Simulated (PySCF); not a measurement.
Species: In(NH2Me)Me3, C4H14InN.
SMILES: `C[NH2]->[In]([CH3])([CH3])[CH3]`

The closed-shell ground state was solved at several levels (PySCF, density fitting, gas phase). Isolated species at its PBE0-D3(BJ)/def2-SVP geometry, gas phase. Atoms past krypton carry effective core potentials; spin–orbit coupling is left out.

| level | basis functions | total energy (Eh) | HOMO (eV) | LUMO (eV) | gap (eV) | dipole (D) |
| --- | --- | --- | --- | --- | --- | --- |
| PBE0/def2-SVPD | 244 | -405.3152 | -6.48 | -0.23 | 6.25 | 4.11 |
| KT2/pcSseg-1 (def2-TZVP on In) | 205 | -410.4801 | -5.32 | -0.61 | 4.71 | 4.17 |

Question: Estimate the row for PBE0/pcSseg-1 (def2-TZVP on In), a basis of 205 functions; the other rows only guide the guess.

Answer: Total energy -405.4396 Eh, HOMO -6.40 eV, LUMO 0.31 eV, gap 6.71 eV, dipole 4.22 D.

Question: Over all these levels, which gives the widest orbital gap and which the narrowest?

Answer: PBE0/pcSseg-1 (def2-TZVP on In) (global hybrid, 25 % exact exchange) has the widest, 6.71 eV, and KT2/pcSseg-1 (def2-TZVP on In) (GGA) the narrowest, 4.71 eV. The two share the basis. From the narrowest to the widest the HOMO moves by -1.08 eV and the LUMO by +0.92 eV.

Question: How far do the dipole and the HOMO energy spread over the levels?

Answer: The dipole runs from 4.11 to 4.22 D (mean 4.16 D) and the HOMO from -6.48 to -5.32 eV.

Wall-clock times with 20 atoms in the input: PBE0/pcSseg-1 In:def2-TZVP NMR shielding, 35 s; KT2/pcSseg-1 In:def2-TZVP NMR shielding, 41 s; TDDFT PBE0/def2-SVPD, 53 s. They ran on one thread of Arm Neoverse V2. Each time covers all that its run computed. The hosts were shared, so the times are rough.
